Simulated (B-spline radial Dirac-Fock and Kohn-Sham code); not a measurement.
# Photoemission from Lr at 2560 eV, detector at θ = 54.7°, φ = 180°

System: atomic lawrencium in the configuration [Rn] 5f14 7s2 7p1. Method: Dirac-Hartree-Slater photoionisation with a Latter tail; cross sections with all multipoles, angular parameters from the dipole term and its interference with E2. Computed with a radial atomic solver. Thresholds are orbital energies of the model. For linearly polarised light dσ/dΩ = σ/(4π) [1 + β P₂(cos θ) + (δ + γ cos²θ) sin θ cos φ], with θ from the polarisation vector and φ the angle between the beam and the projection of the electron momentum on the plane normal to the polarisation. The dipole factor is 1 + βP₂ and the non-dipole term is the rest of the bracket. Open shells are filled statistically over j.

| subshell | threshold (eV) | σ (kb) | β | γ | δ | dipole factor | non-dipole term | dσ/dΩ (kb/sr) |
| --- | --- | --- | --- | --- | --- | --- | --- | --- |
| 4s | 2155.6 | 13.5 | 1.09 | 1.14 | 0.016 | 1.001 | -0.324 | 0.726 |
| 4p1/2 | 1957.1 | 11.6 | 0.64 | 0.80 | 0.135 | 1.001 | -0.329 | 0.622 |
| 4p3/2 | 1504.0 | 61.4 | 0.96 | 0.44 | 0.042 | 1.001 | -0.154 | 4.13 |
| 4d3/2 | 1188.5 | 88.1 | 0.82 | 0.08 | 0.018 | 1.001 | -0.036 | 6.76 |
| 4d5/2 | 1109.0 | 129 | 1.14 | 0.02 | 0.012 | 1.001 | -0.016 | 10.1 |
| 4f5/2 | 691.9 | 122 | 1.01 | 0.11 | 0.078 | 1.001 | -0.095 | 8.81 |
| 4f7/2 | 669.3 | 153 | 1.02 | 0.14 | 0.080 | 1.001 | -0.102 | 10.9 |
| 5s | 511.3 | 5.32 | 1.36 | 0.85 | 0.001 | 1.001 | -0.234 | 0.325 |
| 5p1/2 | 426.6 | 4.99 | 1.40 | 0.78 | -0.024 | 1.001 | -0.192 | 0.321 |
| 5p3/2 | 305.5 | 18.3 | 1.32 | 0.28 | -0.008 | 1.001 | -0.069 | 1.36 |
| 5d3/2 | 180.6 | 20.1 | 1.16 | -0.01 | 0.003 | 1.001 | +0.001 | 1.60 |
| 5d5/2 | 162.7 | 28.4 | 1.38 | -0.04 | 0.005 | 1.001 | +0.007 | 2.28 |
| 5f5/2 | 22.64 | 14.0 | 1.14 | 0.21 | 0.074 | 1.001 | -0.119 | 0.984 |
| 5f7/2 | 19.74 | 17.0 | 1.13 | 0.23 | 0.075 | 1.001 | -0.126 | 1.19 |
| 6s | 78.62 | 1.18 | 1.40 | 0.77 | -0.001 | 1.001 | -0.211 | 0.0740 |
| 6p1/2 | 52.18 | 0.953 | 1.49 | 0.67 | -0.029 | 1.001 | -0.159 | 0.0639 |
| 6p3/2 | 32.44 | 2.79 | 1.37 | 0.23 | -0.011 | 1.001 | -0.055 | 0.210 |
| 7s | 8.00 | 0.123 | 1.41 | 0.76 | -0.001 | 1.001 | -0.207 | 0.00775 |
| 7p1/2 | 4.03 | 0.00926 | 1.50 | 0.66 | -0.029 | 1.001 | -0.155 | 0.000623 |
| 7p3/2 | 3.03 | 0.0202 | 1.38 | 0.23 | -0.011 | 1.001 | -0.054 | 0.00152 |
